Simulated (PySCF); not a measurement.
# Name the molecule from its bond curve

A diatomic of charge 0 contains Ac. Its singlet curve at PBE in a double-zeta basis (spin-free X2C with a Gaussian nucleus, PySCF), in eV from the separated fragments:

R (Å), E (eV) and a bar:
```
    1.854     -2.363 ######################
    1.940     -2.596 ##########
    2.027     -2.732 ###
    2.091     -2.784 #
    2.156     -2.801 
    2.221     -2.790 #
    2.307     -2.740 ###
    2.415     -2.636 ########
    2.544     -2.468 #################
    2.717     -2.205 ##############################
```

The fit gives ωe = 1343 cm⁻¹ and the rotational constant Bₑ = 3.599 cm⁻¹.

Q: Which atom is the partner?

A: The minimum lies at 2.161 Å, so the reduced mass is 16.8576 u Å² cm⁻¹/(Bₑ·Re²) = 1.003 u. With Ac at 227.03 u the partner weighs about 1.0 u: H. The molecule is AcH.

⟨S²⟩ is raised (this molecule 0.19), so spin contamination touches these numbers. These are scalar-relativistic numbers at best; spin–orbit coupling would shift them, the dissociation energy most.
